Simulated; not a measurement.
Reaction (ligand exchange at a B–C bond): `BC(=C)BO` + `CC(=N)S` → `CC(=N)SBO` + `BC=C`

Gas-phase electronic energies from the program, PBE0-D4/def2-TZVP geometries. CCSD(T)/CBS adds triple-zeta CCSD(T) − MP2 to the extrapolated MP2 energy (def2 sets, frozen cores). One conformer a species, not always the lowest.

```json
{"species": "`BC(=C)BO`", "CCSD(T)/CBS(def2) energy (Eh)": "-204.49135"}
{"species": "`CC(=N)S`", "CCSD(T)/CBS(def2) energy (Eh)": "-531.57601"}
{"species": "`CC(=N)SBO`", "CCSD(T)/CBS(def2) energy (Eh)": "-632.22340"}
{"species": "`BC=C`", "CCSD(T)/CBS(def2) energy (Eh)": "-103.86193"}
```

Task: Work out ΔE.

Result: ΔE = (-632.22340) + (-103.86193) − (-204.49135) − (-531.57601) = -0.01797 Eh = -47.2 kJ/mol.

Largest T1 diagnostic among the species: 0.014.

In def2-TZVPP, CCSD(T) changes the Hartree–Fock value by −4.5 kJ/mol (the triples alone add −1.6 kJ/mol) and MP2 changes it by −7.0 kJ/mol.

Wall-clock times of runs on species here: CCSD(T)/def2-TZVPP single point (4 runs), 16 s to 5.2 min each. They ran on 2 to 4 threads of various AMD EPYC, Arm Neoverse and Intel Xeon processors (where recorded). Some shared hosts; development build.
